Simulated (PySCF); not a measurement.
Rigid-rotor lines calculated for a species of formula C2H10BN (commonest isotopes; PBE0-D3(BJ)/def2-SVP geometry optimisation, gas phase in PySCF 2.14.0), labelled J(Ka,Kc):

| transition | MHz |
| --- | --- |
| 1(1,0) ← 0(0,0) | 15891.7 |
| 1(0,1) ← 0(0,0) | 12330.2 |
| 2(0,2) ← 1(0,1) | 22023.8 |
| 2(1,2) ← 1(1,1) | 21588.3 |
| 2(1,1) ← 1(1,0) | 27732.4 |

Question: Find the rotational constants.

Answer: 1(0,1) ← 0(0,0) is B + C, 2(1,1) ← 1(1,0) is 3B + C and 2(1,2) ← 1(1,1) is B + 3C, so B − C is half the difference of the last two, 3072.1 MHz. 1(1,0) ← 0(0,0) is A + B. A = 8190.5, B = 7701.1, C = 4629.1 MHz.

Question: What moments of inertia, asymmetry and inertial defect follow?

Answer: I = 505379 MHz·u·Å² over each constant: Ia = 61.70, Ib = 65.62, Ic = 109.17 u·Å²; κ = (2B − A − C)/(A − C) = 0.725 (asymmetric top); Δ = Ic − Ia − Ib = -18.15 u·Å².

Question: Which dipole components do these lines need?

Answer: μa and μc (a-type: ΔKa even, ΔKc odd; c-type: ΔKa odd, ΔKc even). The calculation gives |μa| = 5.22 D, |μb| = 0.04 D, |μc| = 1.34 D.

Question: Predict further lines from these constants: 3(2,2) ← 2(1,2); 1(1,0) ← 1(1,1); 4(3,2) ← 3(2,2); 3(1,2) ← 3(1,3); 2(2,1) ← 2(1,1); 3(3,0) ← 2(2,0); 4(3,1) ← 3(3,0); 4(1,4) ← 3(1,3); 3(2,1) ← 3(2,2); 3(2,1) ← 2(2,0); 4(2,3) ← 3(1,3); 3(3,1) ← 2(2,1); 4(2,3) ← 3(2,2); 4(3,2) ← 4(2,2); 3(2,1) ← 2(1,1); 3(0,3) ← 2(0,2).

Answer: 
```json
{"transition": "4(3,2) ← 4(2,2)", "MHz": "769", "type": "c", "branch": "Q"}
{"transition": "2(2,1) ← 2(1,1)", "MHz": "1468", "type": "c", "branch": "Q"}
{"transition": "1(1,0) ← 1(1,1)", "MHz": "3072", "type": "a", "branch": "Q"}
{"transition": "3(2,1) ← 3(2,2)", "MHz": "8518", "type": "a", "branch": "Q"}
{"transition": "3(1,2) ← 3(1,3)", "MHz": "16350", "type": "a", "branch": "Q"}
{"transition": "3(0,3) ← 2(0,2)", "MHz": "31109", "type": "a", "branch": "R"}
{"transition": "4(1,4) ← 3(1,3)", "MHz": "40339", "type": "a", "branch": "R"}
{"transition": "3(2,1) ← 2(2,0)", "MHz": "42872", "type": "a", "branch": "R"}
{"transition": "4(2,3) ← 3(2,2)", "MHz": "46853", "type": "a", "branch": "R"}
{"transition": "3(2,1) ← 2(1,1)", "MHz": "46977", "type": "c", "branch": "R"}
{"transition": "3(2,2) ← 2(1,2)", "MHz": "47675", "type": "c", "branch": "R"}
{"transition": "3(3,0) ← 2(2,0)", "MHz": "47887", "type": "c", "branch": "R"}
{"transition": "3(3,1) ← 2(2,1)", "MHz": "48441", "type": "c", "branch": "R"}
{"transition": "4(3,1) ← 3(3,0)", "MHz": "57693", "type": "a", "branch": "R"}
{"transition": "4(2,3) ← 3(1,3)", "MHz": "63469", "type": "c", "branch": "R"}
{"transition": "4(3,2) ← 3(2,2)", "MHz": "63609", "type": "c", "branch": "R"}
```

Question: Which structure gave them?

Answer: `[BH3-][NH+](C)C`, point group Cs. Three constants can't fix a structure by themselves; this is the one that was computed:
```
atom  x, y, z in Å
B1    -0.043    1.431   -0.640
N2     0.055    0.054    0.229
C3     1.209   -0.760   -0.168
C4    -1.197   -0.709    0.188
H5     1.020    2.014   -0.455
H6    -0.201    1.077   -1.804
H7    -1.006    2.041   -0.189
H8     0.204    0.365    1.190
H9     2.117   -0.152   -0.086
H10    1.083   -1.049   -1.219
H11    1.297   -1.663    0.457
H12   -1.133   -1.619    0.805
H13   -2.015   -0.070    0.539
H14   -1.399   -0.985   -0.856
```

PBE0-D3(BJ)/def2-SVP frequencies: not computed here. Zero-point vibration and centrifugal distortion are left out. A rigid rotor knows nothing of internal rotation, which can split or shift real lines. Quadrupole hyperfine structure (11B, 14N) is left out.

Run time: the PBE0-D3(BJ)/def2-SVP geometry optimisation behind this (14 atoms in its input) needed 35 s (wall time) on one thread of Arm Neoverse V1, with a peak memory of 0.5 GiB. The host was shared with other jobs, which can slow a run.
